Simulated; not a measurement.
Reactions of `C#COC(=O)C=C`.

Gas-phase electronic energies from the program, PBE0-D4/def2-TZVP geometries. CBS: MP2 limit from def2 TZ/QZ plus the TZ coupled-cluster correction, frozen cores. This one scheme is used for every species, atoms too. For atomizations the MP2-based limit and the directly extrapolated one differ by several kJ/mol either way, and by 10 to 25 for some Ge, Se and Sn compounds, so smaller differences from it don't rank the levels. DFT in def2-TZVPP. Open shells (•) are unrestricted, without spin–orbit coupling. Spin–orbit coupling would lower the free atoms: a little for C, O. Elements past krypton have def2 core potentials. Bonds to Ga, Sn are less sure, by a few kJ/mol each and by 10 to 20 or more in all where they break to atoms, as the def2 sets lack core-valence functions. Scalar relativity is left out up to krypton. Each species was taken in one conformer, which may not be the lowest.

```csv
reaction,HF/CBS(def2) (eV),PBE-D4 (eV),B2PLYP (eV),CCSD(T)/CBS(def2) (eV)
`C#COC(=O)C=C` → 5 C• + 4 H• + 2 O•,36.42,55.06,52.22,52.40
`C#COC(=O)C=C` + `[NH2][SnH2][OH]` → `C#C[O][SnH2][NH2]` + `C=CC(=O)O`,-0.74,-0.70,-0.68,-0.65
`C#COC(=O)C=C` + `CCCCO` → `C=CC(=O)OCCCC` + `C#CO`,-0.34,-0.37,-0.34,-0.38
`C#COC(=O)C=C` + NH₃ → `C=CC(N)=O` + `C#CO`,-0.29,-0.26,-0.23,-0.20
`C#COC(=O)C=C` + H₂ → `C#COC=O` + `C=C`,-0.40,-0.12,-0.24,-0.20
`C#COC(=O)C=C` + CH₃OH → `C#COC(=O)OC` + `C=C`,-0.27,-0.10,-0.14,-0.10
`C#COC(=O)C=C` + `O[SiH2][SiH3]` → `C=CO[SiH2][SiH3]` + `C#COC=O`,0.60,0.59,0.62,0.67
`C#COC(=O)C=C` + H₂ → `C#C` + `C=CC(=O)O`,-1.63,-1.22,-1.42,-1.47
`C#COC(=O)C=C` + `[NH2][GaH2]` → `C=C[NH][GaH2]` + `C#COC=O`,0.36,0.25,0.31,0.36
```

Largest T1 diagnostic: 0.016, for `C#COC=O`.

Wall-clock times of runs on species here (2 to 21 atoms): PBE-D4/def2-TZVPP single point (19 runs), 0.1 to 9.5 s each on 2 to 5 threads, plus one NVIDIA H100 GPU for one of the runs; PBE0-D4/def2-TZVP vibrational analysis (15 runs), 0.15 s to 3.8 min each on 2 to 4 threads. They ran on various AMD EPYC, Arm Neoverse and Intel Xeon processors (where recorded). Some hosts and some GPUs were shared with other jobs. The program was a development build.
